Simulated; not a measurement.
The chromium ion Cr18+, 6 electrons, occupied as [He] 2s2 2p2. Calculated with a radial shooting solver on a logarithmic mesh with Libxc functionals: non-relativistic Kohn-Sham, TPSS, spin-unpolarised, spherical densities, point nucleus; meta-GGA in the generalised Kohn-Sham scheme.

Unscreened Slater integrals over Kohn-Sham orbitals (cm^-1). Empty in this configuration: 3s.

integral     value
F0(2p,2p)   845960
F2(2p,2p)   404930
F0(2p,2s)   770660
G1(2p,2s)   436640
F0(2p,1s)  1145600
G1(2p,1s)   209720
F0(2p,3s)   393810
G1(2p,3s)    41412
F0(2s,2s)   723250
F0(2s,1s)  1011500
G0(2s,1s)    98088
F0(2s,3s)   384440
G0(2s,3s)    32661
F0(1s,1s)  3227500
F0(1s,3s)   449410
G0(1s,3s)    22970
F0(3s,3s)   301510

Derived for the open shells (J is the average intra-shell exchange parameter used in DFT+U). 2p: J = F2/5 = 80990 cm^-1; in LS coupling 1D lies 6 F2/25 = 97180 cm^-1 above 3P.

The run behind this needed 0.04 s of wall time on one thread (processor not recorded).
